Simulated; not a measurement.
Reaction (formal exchange of groups at a C–B bond): `CCBB[SiH3]` + `CO[SiH](O)O` → `CC[Si](O)(O)OC` + `BB[SiH3]`

Program: an electronic-structure code. Geometries: PBE0-D4/def2-TZVP. ΔE: electronic, gas phase. CCSD(T)/CBS is the MP2 limit (def2-TZVPP, def2-QZVPP) plus CCSD(T) − MP2 in def2-TZVPP, frozen cores. Functionals use def2-TZVPP. B3LYP here is the variant with VWN-RPA as its local correlation; programs differ in this. One conformer a species, not always the lowest.

`CCBB[SiH3]`:

```xyz
15

C    -2.582   -0.719   -0.245
C    -1.253   -0.286    0.364
B     0.004   -0.356   -0.565
B     1.574   -0.459   -0.160
Si    2.634    1.187    0.321
H    -2.578   -1.786   -0.479
H    -2.779   -0.183   -1.177
H    -3.419   -0.537    0.434
H    -1.090   -0.766    1.334
H    -1.294    0.794    0.598
H    -0.183   -0.207   -1.753
H     2.191   -1.488   -0.150
H     3.946    1.237   -0.383
H     1.927    2.473    0.072
H     2.901    1.096    1.788
```

`CO[SiH](O)O`:

Cartesian coordinates in Å:
```
C 0.013 -1.475 0.945
O -0.570 -0.265 0.515
Si -0.012 0.619 -0.742
O 1.471 1.256 -0.509
O -1.086 1.835 -0.934
H 0.182 -2.162 0.108
H 0.970 -1.295 1.445
H -0.667 -1.952 1.652
H 0.134 -0.245 -1.931
H 1.541 2.015 0.072
H -1.976 1.670 -0.621
```

`CC[Si](O)(O)OC`:

Cartesian coordinates in Å:
```
C 1.870 0.688 0.769
C 1.326 -0.024 -0.467
Si -0.255 -0.942 -0.163
O -0.098 -2.129 0.958
O -0.683 -1.593 -1.604
O -1.424 0.035 0.453
C -1.918 1.180 -0.200
H 2.800 1.218 0.552
H 2.077 -0.023 1.574
H 1.156 1.418 1.159
H 1.158 0.690 -1.282
H 2.058 -0.741 -0.853
H -0.545 -1.971 1.792
H -1.340 -2.290 -1.587
H -2.756 1.573 0.379
H -2.272 0.947 -1.210
H -1.153 1.962 -0.272
```

`BB[SiH3]`:

Z-matrix (Å, degrees):
```
Si
B 1 2.026
H 1 1.490 2 108.6
H 1 1.490 2 108.5 3 117.8
H 1 1.487 2 114.8 3 -121.1
B 2 1.608 1 116.2 3 121.3
H 2 1.197 1 115.0 3 -58.7
H 6 1.201 2 121.8 1 86.8
H 6 1.201 2 121.8 1 -86.9
```

```csv
level,ΔE (kJ/mol)
ωB97M-V,-8.2
B3LYP,1.0
```

(1) What does CCSD(T)/CBS give? (Best estimate.)

Largest T1 diagnostic among the species: 0.015.

## Answers

(1) The program gave: -4.9 kJ/mol. The listed levels differ from it by -3.3, 5.9 kJ/mol.

The D4 term adds −8.3 kJ/mol with B3LYP and −4.7 kJ/mol with PBE0; it sums over pairs of atoms, weighted by their polarisabilities, and B3LYP, whose exchange is more repulsive, gets the larger term. In def2-TZVPP, CCSD(T) changes the Hartree–Fock value by −5.8 kJ/mol (the triples alone add −0.7 kJ/mol) and MP2 changes it by −5.5 kJ/mol.

CCSD(T)/CBS has its own doubt, a few kJ/mol and more with outer-core shells, so smaller differences from it don't rank the levels.

Wall times of runs on species here (9 to 17 atoms): PBE0-D4/def2-TZVPP single point (4 runs), 1.6 to 4.1 s each on 2 to 4 threads, plus one NVIDIA H100 GPU for one of the runs; wB97M-V/def2-TZVPP single point (4 runs), 4.8 to 15 s each on 2 to 4 threads, plus one NVIDIA H100 GPU for one of the runs; PBE0-D4/def2-TZVP relaxation (4 runs), 14 to 46 s each on 2 to 4 threads, plus one NVIDIA H100 GPU for one of the runs; PBE0-D4/def2-TZVP vibrational analysis (2 runs), 47 s to 2.6 min each on 2 to 4 threads. They ran on Arm Neoverse V2 or Intel Xeon Platinum 8581C (where recorded). Some hosts and some GPUs were shared with other jobs. The program was a development build.
